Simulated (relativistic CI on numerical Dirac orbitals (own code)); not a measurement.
# Energy levels of Bk⁷⁰⁺

Method of calculation: Dirac-Coulomb-Breit CI, KLI orbitals optimised for each configuration, QED by a radiative potential, unscaled Slater integrals (own radial code, finite nucleus).

Configurations in the expansion (outside the closed core [Ne]): 3s2 3p6 3d9, 3s2 3p5 3d10, 3s 3p6 3d10, 3s2 3p6 3d8 4s, 3s2 3p6 3d8 4p, 3s2 3p4 3d10 4s, 3s2 3p6 3d8 4d, 3s2 3p5 3d9 4s, 3s2 3p6 3d8 4f, 3s2 3p4 3d10 4p, 3s2 3p4 3d10 4d, 3s2 3p5 3d9 4p, 3s2 3p6 3d7 4s2, 3s 3p5 3d10 4s, 3s2 3p6 3d7 4s 4p, 3s2 3p5 3d9 4d, 3s 3p5 3d10 4p, 3s2 3p6 3d8 5s, 3s2 3p5 3d9 4f, 3s2 3p6 3d7 4s 4d, 3s 3p6 3d9 4s, 3s2 3p6 3d7 4p2, 3s 3p5 3d10 4d, 3s2 3p5 3d8 4s2, 3s2 3p6 3d8 5p, 3s2 3p6 3d7 4p 4d, 3p6 3d10 4s, 3s2 3p6 3d8 5d, 3s 3p6 3d9 4p, 3s2 3p5 3d8 4s 4p, 3s2 3p6 3d8 5f, 3s2 3p6 3d8 5g, 3s2 3p6 3d7 4d2, 3p6 3d10 4p, 3s2 3p5 3d8 4s 4d, 3s2 3p5 3d8 4p2. Levels of other configurations are missing.

The lowest level is 3s2 3p6 3d9 2D_5/2, with 100 % of that term; Hund's rules for 3s2 3p6 3d9 give 2D with J = 5/2, in agreement.

```
No.   Configuration  Term     J   E (eV)    %  Next component (%)         jj configuration (%)
  1     3s2 3p6 3d9    2D   5/2     0.00  100                                    3d5/2^5 (100)
  2     3s2 3p6 3d9    2D   3/2   243.48  100                            3d3/2^3 3d5/2^6 (100)
  3    3s2 3p5 3d10   2P°   3/2   799.92  100                                    3p3/2^3 (100)
  4    3s2 3p5 3d10   2P°   1/2  2030.85  100                              3p1/2 3p3/2^4 (100)
  5     3s 3p6 3d10    2S   1/2  2408.39  100                                         3s (100)
  6  3s2 3p6 3d8 4s    4F   9/2  3080.68   83               17 2G             3d5/2^4 4s (100)
  7  3s2 3p6 3d8 4s    2F   7/2  3085.27   61               22 4F             3d5/2^4 4s (100)
  8  3s2 3p6 3d8 4s    2D   5/2  3094.99   48               44 4P             3d5/2^4 4s (100)
  9  3s2 3p6 3d8 4s    2D   3/2  3097.40   49               35 2P             3d5/2^4 4s (100)
 10  3s2 3p6 3d8 4s    2S   1/2  3126.16   55               30 4P             3d5/2^4 4s (100)
 11  3s2 3p6 3d8 4p   4D°   7/2  3237.88   45              25 2F°          3d5/2^4 4p1/2 (100)
 12  3s2 3p6 3d8 4p   2G°   9/2  3239.80   41              26 4G°          3d5/2^4 4p1/2 (100)
 13  3s2 3p6 3d8 4p   2P°   3/2  3251.55   30              29 2D°          3d5/2^4 4p1/2 (100)
 14  3s2 3p6 3d8 4p   2F°   5/2  3252.59   39              30 2D°          3d5/2^4 4p1/2 (100)
 15  3s2 3p6 3d8 4p   2P°   1/2  3282.34   66              24 4D°          3d5/2^4 4p1/2 (100)
 16  3s2 3p6 3d8 4s    4F   7/2  3323.73   76               24 2F     3d3/2^3 3d5/2^5 4s (100)
 17  3s2 3p6 3d8 4s    4F   5/2  3325.12   63               36 2F     3d3/2^3 3d5/2^5 4s (100)
 18  3s2 3p6 3d8 4s    4P   5/2  3337.74   49               23 2F     3d3/2^3 3d5/2^5 4s (100)
 19  3s2 3p6 3d8 4s    4P   3/2  3339.07   28               27 2P     3d3/2^3 3d5/2^5 4s (100)
 20  3s2 3p6 3d8 4s    2G   9/2  3343.61   83               17 4F     3d3/2^3 3d5/2^5 4s (100)
 21  3s2 3p6 3d8 4s    2G   7/2  3344.93   82               15 2F     3d3/2^3 3d5/2^5 4s (100)
 22  3s2 3p6 3d8 4s    4P   3/2  3346.00   63               33 2P     3d3/2^3 3d5/2^5 4s (100)
 23  3s2 3p6 3d8 4s    2P   1/2  3349.03   67               33 4P     3d3/2^3 3d5/2^5 4s (100)
 24  3s2 3p6 3d8 4p   4G°   7/2  3480.65   55              19 2G°  3d3/2^3 3d5/2^5 4p1/2 (100)
 25  3s2 3p6 3d8 4p   4F°   5/2  3482.05   38              28 4D°  3d3/2^3 3d5/2^5 4p1/2 (100)
 26  3s2 3p6 3d8 4p   2D°   3/2  3494.35   26              23 4D°  3d3/2^3 3d5/2^5 4p1/2 (100)
 27  3s2 3p6 3d8 4p   2D°   5/2  3496.50   28              25 2F°  3d3/2^3 3d5/2^5 4p1/2 (100)
 28  3s2 3p6 3d8 4p   2H°   9/2  3499.80   62              28 2G°  3d3/2^3 3d5/2^5 4p1/2 (100)
 29  3s2 3p6 3d8 4p   4P°   1/2  3500.94   52              28 4D°  3d3/2^3 3d5/2^5 4p1/2 (100)
 30  3s2 3p6 3d8 4p   2F°   7/2  3503.72   53              33 2G°  3d3/2^3 3d5/2^5 4p1/2 (100)
 31  3s2 3p6 3d8 4p   4D°   3/2  3506.36   42              31 2P°  3d3/2^3 3d5/2^5 4p1/2 (100)
 32  3s2 3p6 3d8 4s    4F   3/2  3575.21   64               30 2D     3d3/2^2 3d5/2^6 4s (100)
 33  3s2 3p6 3d8 4s    2F   5/2  3577.10   37               30 2D     3d3/2^2 3d5/2^6 4s (100)
 34  3s2 3p6 3d8 4s    2S   1/2  3611.52   44               36 4P     3d3/2^2 3d5/2^6 4s (100)
 35  3s2 3p6 3d8 4p   4G°  11/2  3682.97   83              17 2H°          3d5/2^4 4p3/2 (100)
 36  3s2 3p6 3d8 4p   4F°   9/2  3687.44   57              38 2G°           3d5/2^4 4p3/2 (99)
 37  3s2 3p6 3d8 4p   2D°   5/2  3687.49   58              21 2F°           3d5/2^4 4p3/2 (99)
 38  3s2 3p6 3d8 4p   2F°   7/2  3687.74   53              32 4D°           3d5/2^4 4p3/2 (99)
 39  3s2 3p6 3d8 4p   2D°   5/2  3697.02   56              25 4P°           3d5/2^4 4p3/2 (99)
 40  3s2 3p6 3d8 4p   2F°   7/2  3701.57   47              42 4D°          3d5/2^4 4p3/2 (100)
 41  3s2 3p6 3d8 4p   2P°   1/2  3701.82   60              25 2S°           3d5/2^4 4p3/2 (99)
 42  3s2 3p6 3d8 4p   2P°   3/2  3703.18   52              27 2D°           3d5/2^4 4p3/2 (99)
 43  3s2 3p6 3d8 4p   2P°   3/2  3730.86   55              15 2D°           3d5/2^4 4p3/2 (99)
 44  3s2 3p6 3d8 4p   4G°   5/2  3731.70   47              38 2F°  3d3/2^2 3d5/2^6 4p1/2 (100)
 45  3s2 3p6 3d8 4p   2D°   3/2  3738.99   42              30 4F°  3d3/2^2 3d5/2^6 4p1/2 (100)
 46  3s2 3p6 3d8 4p   2P°   1/2  3769.80   56              32 4D°  3d3/2^2 3d5/2^6 4p1/2 (100)
 47  3s2 3p5 3d9 4s   4F°   9/2  3851.44   99                          3p3/2^3 3d5/2^5 4s (99)
 48  3s2 3p5 3d9 4s   2F°   7/2  3858.42   73              26 4F°      3p3/2^3 3d5/2^5 4s (99)
 49  3s2 3p5 3d9 4s   2D°   5/2  3869.03   49              40 4P°      3p3/2^3 3d5/2^5 4s (98)
 50  3s2 3p5 3d9 4s   2D°   3/2  3871.20   52              31 2P°      3p3/2^3 3d5/2^5 4s (98)
 51  3s2 3p5 3d9 4s   4D°   7/2  3890.88   73              23 2F°      3p3/2^3 3d5/2^5 4s (97)
 52  3s2 3p6 3d8 4d    4P   5/2  3895.91   37               28 4D           3d5/2^4 4d3/2 (97)
 53  3s2 3p5 3d9 4s   2D°   5/2  3896.69   56              23 2F°      3p3/2^3 3d5/2^5 4s (97)
 54  3s2 3p6 3d8 4d    4F   7/2  3901.12   30               29 4D           3d5/2^4 4d3/2 (97)
 55  3s2 3p6 3d8 4d    2H  11/2  3902.85   46               29 4H          3d5/2^4 4d3/2 (100)
 56  3s2 3p6 3d8 4d    4G   9/2  3906.15   31               31 2G           3d5/2^4 4d3/2 (99)
 57  3s2 3p5 3d9 4s   2P°   1/2  3908.54   77              11 4P°      3p3/2^3 3d5/2^5 4s (97)
 58  3s2 3p5 3d9 4s   2P°   3/2  3908.58   62              26 4P°      3p3/2^3 3d5/2^5 4s (97)
 59  3s2 3p6 3d8 4d    2D   3/2  3912.02   45               23 4D           3d5/2^4 4d3/2 (97)
 60  3s2 3p6 3d8 4d    2F   5/2  3913.75   39               20 2D           3d5/2^4 4d3/2 (98)
 61  3s2 3p6 3d8 4d    2G   7/2  3919.81   41               28 2F          3d5/2^4 4d3/2 (100)
 62  3s2 3p6 3d8 4d    2P   1/2  3920.78   35               35 4P           3d5/2^4 4d3/2 (99)
 63  3s2 3p6 3d8 4p   4G°   9/2  3926.64   68              25 2G°  3d3/2^3 3d5/2^5 4p3/2 (100)
 64  3s2 3p6 3d8 4p   4D°   5/2  3927.35   46              36 2F°   3d3/2^3 3d5/2^5 4p3/2 (99)
 65  3s2 3p6 3d8 4p   4F°   7/2  3929.47   57              20 2G°   3d3/2^3 3d5/2^5 4p3/2 (99)
 66  3s2 3p6 3d8 4p   4D°   3/2  3929.68   47              43 2D°   3d3/2^3 3d5/2^5 4p3/2 (98)
 67  3s2 3p6 3d8 4p   4P°   5/2  3939.43   43              23 2D°   3d3/2^3 3d5/2^5 4p3/2 (99)
 68  3s2 3p6 3d8 4p   4D°   7/2  3940.99   44              25 2G°   3d3/2^3 3d5/2^5 4p3/2 (99)
 69  3s2 3p6 3d8 4p   2D°   3/2  3943.19   35              33 2P°   3d3/2^3 3d5/2^5 4p3/2 (99)
 70  3s2 3p6 3d8 4p   2H°  11/2  3943.79   83              17 4G°  3d3/2^3 3d5/2^5 4p3/2 (100)
```

Energies count from the lowest computed level; ° marks odd parity. Filled j subshells are mostly left out of the jj labels.

The mean weight of the leading LS term, summed over parents, in these 70 levels is 57 %, and that of the leading jj configuration (from the same eigenvectors) 99 %, so jj coupling describes them better and the LS labels are nominal.

At this charge energies of transitions that change n are usually good to better than 1 %, and those within a shell (Δn = 0) to a few per cent.

LS names give the leading component of a level, which can be under half, so a name can repeat, a term be missing and a line seem to break the LS rules.

Time and hardware: the run behind this took 3.5 s of wall time on one thread (processor not recorded).
